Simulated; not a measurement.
## Molecular dynamics of CH3BFO

Input file:

```yaml
crystal:
  periodic: [false, false, false]
  atoms:
    - { symbol: C, position_ang: [-0.7043, 0.321927, 0.437373] }
    - { symbol: O, position_ang: [0.064525, -0.556665, -0.393497] }
    - { symbol: B, position_ang: [1.372521, -0.31137, -0.633105] }
    - { symbol: F, position_ang: [2.073013, -1.140693, -1.404683] }
    - { symbol: H, position_ang: [-1.104235, -0.258245, 1.285263] }
    - { symbol: H, position_ang: [-0.094487, 1.159155, 0.817785] }
    - { symbol: H, position_ang: [-1.545738, 0.717892, -0.154836] }
magnetization:
  spin_polarized: true
  initial_magnetization: 1
basis:
  gaussian: { orbitals: "6-31G*" }
hamiltonian:
  xc: pbe
  dispersion: d4
md:
  timestep: 0.5
  n_steps: 150
  ensemble: nve_milne
  temperature: 500.0
  initial_velocities: maxwell_boltzmann
  seed: 230227
  masses: [{ species: H, mass: 10.0 }]
```

Run as:

```bash
$ dft run input.yaml --threads 1 --pin off --max-ram 2048MiB --backend cpu --events-out ev --progress --plain --runs-dir out
```

It starts from a relaxed structure.

Output, in part (one step line in 2, the closing report, with atoms numbered from 0):

```
md step     0: t =     0.00 fs  T =   500.0 K  F+E_penalty+E_count = -6519.05360260 eV  E_kin = 0.323150 eV  conserved = -6518.73045260 eV  (28 SCF iters)
md step     2: t =     1.00 fs  T =   494.1 K  F+E_penalty+E_count = -6519.04975993 eV  E_kin = 0.319307 eV  conserved = -6518.73045273 eV  (31 SCF iters)
md step     4: t =     2.00 fs  T =   477.7 K  F+E_penalty+E_count = -6519.03918134 eV  E_kin = 0.308729 eV  conserved = -6518.73045279 eV  (32 SCF iters)
md step     6: t =     3.00 fs  T =   453.0 K  F+E_penalty+E_count = -6519.02322275 eV  E_kin = 0.292769 eV  conserved = -6518.73045347 eV  (26 SCF iters)
md step     8: t =     4.00 fs  T =   422.9 K  F+E_penalty+E_count = -6519.00375748 eV  E_kin = 0.273305 eV  conserved = -6518.73045272 eV  (26 SCF iters)
md step    10: t =     5.00 fs  T =   390.6 K  F+E_penalty+E_count = -6518.98287644 eV  E_kin = 0.252424 eV  conserved = -6518.73045291 eV  (25 SCF iters)
md step    12: t =     6.00 fs  T =   359.2 K  F+E_penalty+E_count = -6518.96260002 eV  E_kin = 0.232147 eV  conserved = -6518.73045333 eV  (26 SCF iters)
md step    14: t =     7.00 fs  T =   331.4 K  F+E_penalty+E_count = -6518.94463805 eV  E_kin = 0.214185 eV  conserved = -6518.73045295 eV  (26 SCF iters)
md step    16: t =     8.00 fs  T =   309.1 K  F+E_penalty+E_count = -6518.93022057 eV  E_kin = 0.199767 eV  conserved = -6518.73045308 eV  (25 SCF iters)
md step    18: t =     9.00 fs  T =   293.3 K  F+E_penalty+E_count = -6518.92000582 eV  E_kin = 0.189553 eV  conserved = -6518.73045297 eV  (25 SCF iters)
md step    20: t =    10.00 fs  T =   284.1 K  F+E_penalty+E_count = -6518.91406640 eV  E_kin = 0.183613 eV  conserved = -6518.73045310 eV  (30 SCF iters)
md step    22: t =    11.00 fs  T =   280.8 K  F+E_penalty+E_count = -6518.91194116 eV  E_kin = 0.181488 eV  conserved = -6518.73045287 eV  (26 SCF iters)
md step    24: t =    12.00 fs  T =   282.1 K  F+E_penalty+E_count = -6518.91274238 eV  E_kin = 0.182290 eV  conserved = -6518.73045242 eV  (32 SCF iters)
md step    26: t =    13.00 fs  T =   286.0 K  F+E_penalty+E_count = -6518.91530190 eV  E_kin = 0.184849 eV  conserved = -6518.73045300 eV  (32 SCF iters)
md step    28: t =    14.00 fs  T =   290.7 K  F+E_penalty+E_count = -6518.91834593 eV  E_kin = 0.187893 eV  conserved = -6518.73045289 eV  (32 SCF iters)
md step    30: t =    15.00 fs  T =   294.3 K  F+E_penalty+E_count = -6518.92068114 eV  E_kin = 0.190229 eV  conserved = -6518.73045221 eV  (32 SCF iters)
md step    32: t =    16.00 fs  T =   295.4 K  F+E_penalty+E_count = -6518.92137594 eV  E_kin = 0.190923 eV  conserved = -6518.73045304 eV  (32 SCF iters)
md step    34: t =    17.00 fs  T =   293.1 K  F+E_penalty+E_count = -6518.91991248 eV  E_kin = 0.189460 eV  conserved = -6518.73045296 eV  (32 SCF iters)
md step    36: t =    18.00 fs  T =   287.5 K  F+E_penalty+E_count = -6518.91628292 eV  E_kin = 0.185831 eV  conserved = -6518.73045238 eV  (32 SCF iters)
md step    38: t =    19.00 fs  T =   279.4 K  F+E_penalty+E_count = -6518.91100159 eV  E_kin = 0.180548 eV  conserved = -6518.73045315 eV  (33 SCF iters)
md step    40: t =    20.00 fs  T =   270.1 K  F+E_penalty+E_count = -6518.90501449 eV  E_kin = 0.174561 eV  conserved = -6518.73045306 eV  (29 SCF iters)
md step    42: t =    21.00 fs  T =   261.6 K  F+E_penalty+E_count = -6518.89950704 eV  E_kin = 0.169054 eV  conserved = -6518.73045275 eV  (26 SCF iters)
md step    44: t =    22.00 fs  T =   255.6 K  F+E_penalty+E_count = -6518.89563726 eV  E_kin = 0.165184 eV  conserved = -6518.73045318 eV  (24 SCF iters)
md step    46: t =    23.00 fs  T =   253.4 K  F+E_penalty+E_count = -6518.89424987 eV  E_kin = 0.163797 eV  conserved = -6518.73045308 eV  (32 SCF iters)
md step    48: t =    24.00 fs  T =   255.6 K  F+E_penalty+E_count = -6518.89564300 eV  E_kin = 0.165190 eV  conserved = -6518.73045335 eV  (32 SCF iters)
md step    50: t =    25.00 fs  T =   261.5 K  F+E_penalty+E_count = -6518.89945273 eV  E_kin = 0.168999 eV  conserved = -6518.73045327 eV  (32 SCF iters)
md step    52: t =    26.00 fs  T =   269.6 K  F+E_penalty+E_count = -6518.90470227 eV  E_kin = 0.174249 eV  conserved = -6518.73045321 eV  (32 SCF iters)
md step    54: t =    27.00 fs  T =   277.8 K  F+E_penalty+E_count = -6518.91001097 eV  E_kin = 0.179557 eV  conserved = -6518.73045349 eV  (32 SCF iters)
md step    56: t =    28.00 fs  T =   283.9 K  F+E_penalty+E_count = -6518.91392003 eV  E_kin = 0.183467 eV  conserved = -6518.73045304 eV  (31 SCF iters)
md step    58: t =    29.00 fs  T =   285.9 K  F+E_penalty+E_count = -6518.91525104 eV  E_kin = 0.184798 eV  conserved = -6518.73045307 eV  (32 SCF iters)
md step    60: t =    30.00 fs  T =   283.1 K  F+E_penalty+E_count = -6518.91339961 eV  E_kin = 0.182946 eV  conserved = -6518.73045357 eV  (29 SCF iters)
md step    62: t =    31.00 fs  T =   275.5 K  F+E_penalty+E_count = -6518.90847852 eV  E_kin = 0.178026 eV  conserved = -6518.73045301 eV  (32 SCF iters)
md step    64: t =    32.00 fs  T =   264.3 K  F+E_penalty+E_count = -6518.90126771 eV  E_kin = 0.170815 eV  conserved = -6518.73045302 eV  (24 SCF iters)
md step    66: t =    33.00 fs  T =   251.5 K  F+E_penalty+E_count = -6518.89298602 eV  E_kin = 0.162533 eV  conserved = -6518.73045339 eV  (24 SCF iters)
md step    68: t =    34.00 fs  T =   239.1 K  F+E_penalty+E_count = -6518.88495674 eV  E_kin = 0.154504 eV  conserved = -6518.73045290 eV  (24 SCF iters)
md step    70: t =    35.00 fs  T =   228.7 K  F+E_penalty+E_count = -6518.87827360 eV  E_kin = 0.147821 eV  conserved = -6518.73045299 eV  (25 SCF iters)
md step    72: t =    36.00 fs  T =   221.4 K  F+E_penalty+E_count = -6518.87356387 eV  E_kin = 0.143111 eV  conserved = -6518.73045313 eV  (25 SCF iters)
md step    74: t =    37.00 fs  T =   217.3 K  F+E_penalty+E_count = -6518.87090712 eV  E_kin = 0.140454 eV  conserved = -6518.73045305 eV  (25 SCF iters)
md step    76: t =    38.00 fs  T =   215.8 K  F+E_penalty+E_count = -6518.86990530 eV  E_kin = 0.139452 eV  conserved = -6518.73045305 eV  (32 SCF iters)
md step    78: t =    39.00 fs  T =   215.7 K  F+E_penalty+E_count = -6518.86985307 eV  E_kin = 0.139400 eV  conserved = -6518.73045284 eV  (32 SCF iters)
md step    80: t =    40.00 fs  T =   215.8 K  F+E_penalty+E_count = -6518.86994020 eV  E_kin = 0.139487 eV  conserved = -6518.73045308 eV  (32 SCF iters)
md step    82: t =    41.00 fs  T =   215.0 K  F+E_penalty+E_count = -6518.86942681 eV  E_kin = 0.138974 eV  conserved = -6518.73045304 eV  (32 SCF iters)
md step    84: t =    42.00 fs  T =   212.5 K  F+E_penalty+E_count = -6518.86776108 eV  E_kin = 0.137308 eV  conserved = -6518.73045273 eV  (31 SCF iters)
md step    86: t =    43.00 fs  T =   207.6 K  F+E_penalty+E_count = -6518.86463797 eV  E_kin = 0.134185 eV  conserved = -6518.73045321 eV  (32 SCF iters)
md step    88: t =    44.00 fs  T =   200.5 K  F+E_penalty+E_count = -6518.86001557 eV  E_kin = 0.129563 eV  conserved = -6518.73045292 eV  (32 SCF iters)
md step    90: t =    45.00 fs  T =   191.3 K  F+E_penalty+E_count = -6518.85410755 eV  E_kin = 0.123655 eV  conserved = -6518.73045246 eV  (32 SCF iters)
md step    92: t =    46.00 fs  T =   180.9 K  F+E_penalty+E_count = -6518.84736161 eV  E_kin = 0.116909 eV  conserved = -6518.73045286 eV  (32 SCF iters)
md step    94: t =    47.00 fs  T =   170.2 K  F+E_penalty+E_count = -6518.84042894 eV  E_kin = 0.109976 eV  conserved = -6518.73045271 eV  (31 SCF iters)
md step    96: t =    48.00 fs  T =   160.4 K  F+E_penalty+E_count = -6518.83411446 eV  E_kin = 0.103662 eV  conserved = -6518.73045238 eV  (31 SCF iters)
md step    98: t =    49.00 fs  T =   152.9 K  F+E_penalty+E_count = -6518.82930287 eV  E_kin = 0.098850 eV  conserved = -6518.73045275 eV  (26 SCF iters)
md step   100: t =    50.00 fs  T =   149.2 K  F+E_penalty+E_count = -6518.82685870 eV  E_kin = 0.096406 eV  conserved = -6518.73045272 eV  (25 SCF iters)
md step   102: t =    51.00 fs  T =   150.2 K  F+E_penalty+E_count = -6518.82750687 eV  E_kin = 0.097054 eV  conserved = -6518.73045267 eV  (26 SCF iters)
md step   104: t =    52.00 fs  T =   156.7 K  F+E_penalty+E_count = -6518.83170477 eV  E_kin = 0.101252 eV  conserved = -6518.73045268 eV  (26 SCF iters)
md step   106: t =    53.00 fs  T =   168.8 K  F+E_penalty+E_count = -6518.83952468 eV  E_kin = 0.109072 eV  conserved = -6518.73045280 eV  (26 SCF iters)
md step   108: t =    54.00 fs  T =   185.8 K  F+E_penalty+E_count = -6518.85056695 eV  E_kin = 0.120114 eV  conserved = -6518.73045302 eV  (26 SCF iters)
md step   110: t =    55.00 fs  T =   206.5 K  F+E_penalty+E_count = -6518.86392894 eV  E_kin = 0.133476 eV  conserved = -6518.73045276 eV  (26 SCF iters)
md step   112: t =    56.00 fs  T =   228.7 K  F+E_penalty+E_count = -6518.87824919 eV  E_kin = 0.147796 eV  conserved = -6518.73045299 eV  (32 SCF iters)
md step   114: t =    57.00 fs  T =   249.7 K  F+E_penalty+E_count = -6518.89184183 eV  E_kin = 0.161388 eV  conserved = -6518.73045335 eV  (31 SCF iters)
md step   116: t =    58.00 fs  T =   266.9 K  F+E_penalty+E_count = -6518.90292242 eV  E_kin = 0.172469 eV  conserved = -6518.73045295 eV  (31 SCF iters)
md step   118: t =    59.00 fs  T =   277.6 K  F+E_penalty+E_count = -6518.90989619 eV  E_kin = 0.179443 eV  conserved = -6518.73045297 eV  (31 SCF iters)
md step   120: t =    60.00 fs  T =   280.4 K  F+E_penalty+E_count = -6518.91166551 eV  E_kin = 0.181212 eV  conserved = -6518.73045340 eV  (32 SCF iters)
md step   122: t =    61.00 fs  T =   274.5 K  F+E_penalty+E_count = -6518.90788638 eV  E_kin = 0.177433 eV  conserved = -6518.73045303 eV  (30 SCF iters)
md step   124: t =    62.00 fs  T =   260.9 K  F+E_penalty+E_count = -6518.89910432 eV  E_kin = 0.168651 eV  conserved = -6518.73045297 eV  (32 SCF iters)
md step   126: t =    63.00 fs  T =   241.8 K  F+E_penalty+E_count = -6518.88671858 eV  E_kin = 0.156265 eV  conserved = -6518.73045356 eV  (32 SCF iters)
md step   128: t =    64.00 fs  T =   220.2 K  F+E_penalty+E_count = -6518.87275836 eV  E_kin = 0.142305 eV  conserved = -6518.73045329 eV  (32 SCF iters)
md step   130: t =    65.00 fs  T =   199.7 K  F+E_penalty+E_count = -6518.85951793 eV  E_kin = 0.129065 eV  conserved = -6518.73045336 eV  (32 SCF iters)
md step   132: t =    66.00 fs  T =   183.6 K  F+E_penalty+E_count = -6518.84912798 eV  E_kin = 0.118674 eV  conserved = -6518.73045363 eV  (32 SCF iters)
md step   134: t =    67.00 fs  T =   174.4 K  F+E_penalty+E_count = -6518.84317032 eV  E_kin = 0.112717 eV  conserved = -6518.73045368 eV  (32 SCF iters)
md step   136: t =    68.00 fs  T =   173.2 K  F+E_penalty+E_count = -6518.84241995 eV  E_kin = 0.111966 eV  conserved = -6518.73045371 eV  (32 SCF iters)
md step   138: t =    69.00 fs  T =   179.9 K  F+E_penalty+E_count = -6518.84675298 eV  E_kin = 0.116300 eV  conserved = -6518.73045346 eV  (32 SCF iters)
md step   140: t =    70.00 fs  T =   193.0 K  F+E_penalty+E_count = -6518.85521918 eV  E_kin = 0.124766 eV  conserved = -6518.73045330 eV  (31 SCF iters)
md step   142: t =    71.00 fs  T =   210.1 K  F+E_penalty+E_count = -6518.86624726 eV  E_kin = 0.135794 eV  conserved = -6518.73045336 eV  (31 SCF iters)
md step   144: t =    72.00 fs  T =   228.2 K  F+E_penalty+E_count = -6518.87793584 eV  E_kin = 0.147483 eV  conserved = -6518.73045302 eV  (32 SCF iters)
md step   146: t =    73.00 fs  T =   244.4 K  F+E_penalty+E_count = -6518.88839140 eV  E_kin = 0.157938 eV  conserved = -6518.73045325 eV  (32 SCF iters)
md step   148: t =    74.00 fs  T =   256.2 K  F+E_penalty+E_count = -6518.89605738 eV  E_kin = 0.165604 eV  conserved = -6518.73045329 eV  (32 SCF iters)
md step   150: t =    75.00 fs  T =   262.3 K  F+E_penalty+E_count = -6518.89998292 eV  E_kin = 0.169530 eV  conserved = -6518.73045304 eV  (30 SCF iters)
Total energy: -6518.90000308 eV, -239.5651564441 hartree
Atom 0 at    -0.716566     0.317420     0.402412 Å, force     0.737740     0.096957    -0.106938 eV/Å
Atom 1 at     0.081768    -0.246311    -0.644670 Å, force    -0.488848     0.015160     0.153311 eV/Å
Atom 2 at     1.423299    -0.333312    -0.541785 Å, force    -0.231634    -0.143039     0.065265 eV/Å
Atom 3 at     1.996768    -1.270125    -1.279581 Å, force     0.658623    -0.130923    -0.330905 eV/Å
Atom 4 at    -0.771039    -0.396170     1.224705 Å, force    -0.607843    -0.476287     0.127585 eV/Å
Atom 5 at    -0.217780     1.172838     0.845500 Å, force     0.231758     0.793395     0.055853 eV/Å
Atom 6 at    -1.678533     0.620631    -0.014542 Å, force    -0.299796    -0.155262     0.035829 eV/Å
Dipole moment:    -0.281853     0.198121     0.289604 e Å
```

All steps were run. The conserved energy stayed within 0.00057 meV per atom of its start (net change 0 meV per atom), so the integration is sound. A run of 0.075 ps of so small a system gives no equilibrium averages.

The same pairs are bonded in the first frame and the last. Pairs count as bonded within 1.25 times the sum of covalent radii (0.12 Å more for H–H).

Last frame:

```xyz
7
Properties=species:S:1:pos:R:3
C -0.717 0.317 0.402
O 0.082 -0.246 -0.645
B 1.423 -0.333 -0.542
F 1.997 -1.270 -1.280
H -0.771 -0.396 1.225
H -0.218 1.173 0.846
H -1.679 0.621 -0.015
```

The run took 4.7 min on 1 thread of Arm Neoverse V2, on a shared host, peak memory 0.1 GiB.
